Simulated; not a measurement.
C₄H₁₁NbS₃⁺, that is Nb(CH2)(SMe)3 with one electron fewer. The state is a doublet with charge 1. Geometry PBE-D4/def2-SVP, that of the neutral singlet; atoms count from 1.

```xyz
19

Nb    0.2761    0.4418   -0.5681
C     1.1214    1.9686    0.1846
H     0.1387    2.5315    0.1718
H     1.9723    2.5552    0.5685
S    -1.0951    1.2314   -2.3182
C    -1.9124   -0.3710   -2.7302
H    -1.3060   -1.2439   -2.4103
H    -2.0310   -0.4185   -3.8302
H    -2.9059   -0.4159   -2.2445
S    -1.0432   -0.4785    1.1601
C    -1.2720    0.6764    2.5677
H    -0.3017    1.1152    2.8638
H    -1.7049    0.1077    3.4136
H    -1.9747    1.4811    2.2784
S     1.7588   -1.2596   -1.2800
C     2.4588   -1.8791    0.3124
H     3.1255   -1.1217    0.7649
H     3.0484   -2.7852    0.0757
H     1.6469   -2.1353    1.0200
```

In the def2 sets Nb takes a core potential; there is no spin–orbit coupling.

Question: Estimate the Mulliken populations from the PBE0/def2-TZVP orbitals of the program.

Answer: 
```tsv
atom	charge (e)	spin (α − β)	d electrons
Nb1	0.83	0.23	3.17
C2	-0.35	0.78	–
H3	0.21	-0.03	–
H4	0.22	-0.02	–
S5	-0.15	0.06	–
C6	-0.33	0.01	–
H7	0.17	0.00	–
H8	0.20	0.00	–
H9	0.19	0.00	–
S10	-0.19	-0.02	–
C11	-0.35	0.02	–
H12	0.16	0.00	–
H13	0.20	0.00	–
H14	0.18	0.00	–
S15	-0.19	-0.01	–
C16	-0.33	0.00	–
H17	0.17	0.00	–
H18	0.19	0.00	–
H19	0.17	0.00	–
```
Mulliken values depend strongly on the basis.

Question: Where does the spin sit?

Answer: Summed by element: Nb 0.23, C 0.80, H -0.05, S 0.02, of 1 unpaired in all. Largest on single atoms: C2 0.78, Nb1 0.23, S5 0.06.

Question: And the Mayer bond orders between heavy atoms (over 0.3)?

Answer: Nb1–C2 1.32 (1.90 Å); Nb1–S5 1.46 (2.36 Å); Nb1–S10 1.40 (2.36 Å); Nb1–S15 1.39 (2.37 Å); S5–C6 0.94 (1.85 Å); S10–C11 0.95 (1.84 Å); S15–C16 0.94 (1.85 Å).
